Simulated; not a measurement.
The numbers below are computed, except where a source is named.
All-electron atom: the radon ion Rn66+ in [Ar] 3d2 (the NIST ground configuration).

Code: a radial shooting solver on a logarithmic mesh with Libxc functionals. Model: scalar-relativistic Kohn-Sham, PBEsol, spin-polarised, spherical densities, finite nucleus; open shells are filled with parallel spins first (spin-orbit coupling, left out, can overturn this in heavy ions); Fermi nuclear charge, rms radius 5.6915 fm.

Energy parts (eV):
| part | energy |
|---|---|
| total | -510245.15 |
| kinetic | 601077.48 |
| electron-nucleus | -1161168.50 |
| Hartree | 55930.02 |
| exchange-correlation | -6084.15 |

Orbitals (lengths in bohr, moments of r in powers of bohr; r(90%) holds 90 % of the orbital's charge):
orbital  occ.  eigenvalue (eV)  r(90%)      <r>
1s up       1        -103687.8  0.0277  0.01505
1s down     1        -103687.5  0.0277  0.01505
2s up       1        -22989.48  0.0978  0.06287
2s down     1        -22976.16  0.0978  0.06285
2p up       3        -20288.58  0.0938  0.05753
2p down     3        -20277.51  0.0937  0.05750
3s up       1        -8871.575   0.226   0.1548
3s down     1        -8855.803   0.226   0.1550
3p up       3        -8091.393   0.230   0.1551
3p down     3        -8075.721   0.231   0.1553
3d up       2        -7466.474   0.211   0.1382
3d down     0        -7446.386   0.211   0.1384

The highest occupied level is 3d up at -7466.5 eV. The electron density at the nucleus is 4.072e+06 e/bohr^3 (large components only). Summed over all electrons, <r^2> = 0.3004 bohr^2, which gives a Langevin (diamagnetic) susceptibility term of -0.238 x 10^-6 cm^3/mol. For comparison, the ionisation energy in NIST's Atomic Spectra Database is 7630 eV (theoretical). In exact Kohn-Sham theory the highest level is minus the ionisation energy, but local and semilocal functionals leave it too shallow, through self-interaction and a potential that decays too fast; potentials with the right tail come closer. The density falls to 0.001 e/bohr^3 at r = 0.51 bohr. The spin density at the nucleus is -94.3 e/bohr^3 (1s -16.8, 2s -271.2, 3s 193.7).

The calculation behind this took 0.11 s on one thread (processor not recorded).
